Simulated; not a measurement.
Reactions of Cl3GeH (`[Cl][GeH]([Cl])[Cl]`).

Gas-phase electronic energies from the program, PBE0-D4/def2-TZVP geometries. CBS: MP2 limit from def2 TZ/QZ plus the TZ coupled-cluster correction, frozen cores. This one scheme is used for every species. DFT in def2-TZVPP. For Ge outer-core shells are correlated without core-valence functions, which leaves a few kJ/mol of doubt a bond. Scalar relativity is left out up to krypton. One conformer a species, not always the lowest.

```tsv
reaction	B2PLYP (kJ/mol)	HF/CBS(def2) (kJ/mol)	PBE-D4 (kJ/mol)	CCSD(T)/CBS(def2) (kJ/mol)
`[Cl][GeH]([Cl])[Cl]` + `C#C[SiH](C)OC` → `[CH3][GeH]([Cl])[Cl]` + `C#C[SiH](Cl)OC`	-35	-33	-31	-39
`[Cl][GeH]([Cl])[Cl]` + `CSB(O)F` → `[OH][GeH]([Cl])[Cl]` + `CSB(F)Cl`	71	84	68	71
`[Cl][GeH]([Cl])[Cl]` + `O[SiH2][SiH](O)S` → `[OH][GeH]([Cl])[Cl]` + `O[SiH2][SiH](S)Cl`	25	30	20	22
`[Cl][GeH]([Cl])[Cl]` + `C[CH2][Al]([OH])[SH]` → `[SH][GeH]([Cl])[Cl]` + `C[CH2][Al]([OH])[Cl]`	-34	-34	-31	-34
`[Cl][GeH]([Cl])[Cl]` + `C[SiH](S)CCl` → `[SH][GeH]([Cl])[Cl]` + `C[SiH](Cl)CCl`	-22	-24	-20	-22
`[Cl][GeH]([Cl])[Cl]` + GeH₄ → `[Cl][GeH]([Cl])[GeH3]` + HCl	38	52	29	32
```

Largest T1 diagnostic: 0.012, for `O[SiH2][SiH](O)S`.

Wall times of runs on species here: PBE0-D4/def2-TZVP vibrational analysis (13 runs), 1.5 s to 3.5 min each. They ran on 2 to 4 threads of various AMD EPYC, Arm Neoverse and Intel Xeon processors (where recorded), plus one NVIDIA H100 GPU for 3 of the runs. Some shared hosts and GPUs; development build.
